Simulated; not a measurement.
Values are calculated unless marked as measured or tabulated.
The samarium ion Sm4+, configuration [Xe] 4f4 (the NIST ground configuration).

Code: a radial shooting solver on a logarithmic mesh with Libxc functionals. Model: Dirac Kohn-Sham, LDA (Slater exchange, VWN5 correlation), spin-unpolarised, spherical densities, finite nucleus; open shells fill j = l - 1/2 first; Fermi nuclear charge, rms radius 5.0819 fm.

Energy parts (eV):
total: -283640.52
kinetic: 307455.46
electron-nucleus: -692198.36
Hartree: 107286.31
exchange-correlation: -6183.93

Orbitals (lengths in bohr, moments of r in powers of bohr; r(max) is where P^2 peaks):
\begin{tabular}{lrrrrr}
orbital & occ. & eigenvalue (eV) & r(max) & <r> & <1/r> \\ \hline
1s1/2 & 2 & -46632.11 & 0.01450 & 0.02276 & 68.75 \\
2s1/2 & 2 & -7661.997 & 0.08239 & 0.09657 & 16.34 \\
2p1/2 & 2 & -7268.536 & 0.06238 & 0.08077 & 16.33 \\
2p3/2 & 4 & -6666.544 & 0.06802 & 0.08739 & 14.55 \\
3s1/2 & 2 & -1720.889 & 0.2342 & 0.2549 & 5.935 \\
3p1/2 & 2 & -1551.074 & 0.2211 & 0.2444 & 5.854 \\
3p3/2 & 4 & -1429.280 & 0.2331 & 0.2572 & 5.406 \\
3d3/2 & 4 & -1133.388 & 0.1857 & 0.2288 & 5.283 \\
3d5/2 & 6 & -1106.922 & 0.1891 & 0.2328 & 5.171 \\
4s1/2 & 2 & -383.6363 & 0.5392 & 0.5776 & 2.488 \\
4p1/2 & 2 & -318.3870 & 0.5445 & 0.5908 & 2.385 \\
4p3/2 & 4 & -291.1828 & 0.5702 & 0.6194 & 2.233 \\
4d3/2 & 4 & -183.3609 & 0.5804 & 0.6579 & 2.021 \\
4d5/2 & 6 & -178.4464 & 0.5887 & 0.6679 & 1.983 \\
5s1/2 & 2 & -87.2110 & 1.227 & 1.342 & 0.9978 \\
5p1/2 & 2 & -68.1587 & 1.324 & 1.472 & 0.8997 \\
5p3/2 & 4 & -63.7489 & 1.390 & 1.545 & 0.8492 \\
4f5/2 & 4 & -52.4300 & 0.5920 & 0.8427 & 1.510 \\
4f7/2 & 0 & -51.7698 & 0.5964 & 0.8504 & 1.497 \\
5d3/2 & 0 & -37.2926 & 1.725 & 1.978 & 0.6496 \\
5d5/2 & 0 & -36.7617 & 1.750 & 2.004 & 0.6400 \\
6s1/2 & 0 & -31.1259 & 2.739 & 2.892 & 0.4511 \\
\end{tabular}

The highest occupied level is 4f5/2 at -52.430 eV. The density falls to 0.001 e/bohr^3 at r = 3.16 bohr. The electron density at the nucleus is 5.311e+05 e/bohr^3.

The calculation behind this took 0.22 s of wall time on one thread (processor not recorded).
